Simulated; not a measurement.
Values are calculated unless marked as measured or tabulated.
How relativity changes the ionisation of the protactinium ion Pa+ ([Rn] 5f2 7s2) to Pa2+ ([Rn] 5f2 6d1). Spin-unpolarised spherical Kohn-Sham, PBEsol, point nucleus unless stated (finite: rms radius 5.6995 fm), a radial shooting solver on a logarithmic mesh with Libxc functionals. A level marked "c x" has the speed of light scaled by that factor and shares open shells by 2j + 1; other Dirac levels either fill j = l - 1/2 first or share by 2j + 1.

level                               E(Pa+) (hartree)  E(Pa2+) (hartree)  IE (eV)   HOMO  <r> HOMO (bohr)
non-rel.                                 -25005.7537        -25005.4351    8.670     7s            4.177
scalar-rel.                              -27199.0171        -27198.5384   13.027     5f            1.552
scalar-rel., finite nucleus              -27183.7107        -27183.2330   13.000     5f            1.551
Dirac, 2j+1 shares                       -27295.0452        -27294.5663   13.033  5f7/2            1.583
Dirac, low j first                       -27295.0754        -27294.6108   12.641  5f5/2            1.541
Dirac, 2j+1 shares, finite nucleus       -27279.4499        -27278.9720   13.006  5f7/2            1.582
Dirac, c x 0.85                          -28635.9047        -28635.3287   15.672  5f7/2            1.757
Dirac, c x 2                             -25476.5070        -25476.1554    9.567  7s1/2            4.087
Dirac, c x 10                            -25023.6536        -25023.3337    8.704  7s1/2            4.174

NIST Atomic Spectra Database: 11.9 eV (semi-empirical). The relativistic part of the total energy of Pa+ is -2274 hartree (Dirac, 2j+1 shares, finite nucleus), 9.1 % of the non-relativistic value. Spin polarisation and multiplet splitting of open shells are left out at every level.

Beside tabulated values, note that relativity, absent from the non-relativistic runs, is large for the heavy elements, and spin-unpolarised runs miss the spin-polarisation part of the exchange energy of open shells, and scalar-relativistic runs lack spin-orbit coupling.

Cost: 18 timed runs behind this took 0.15 to 0.28 s of wall time each (median 0.24 s), on one thread (processor not recorded).
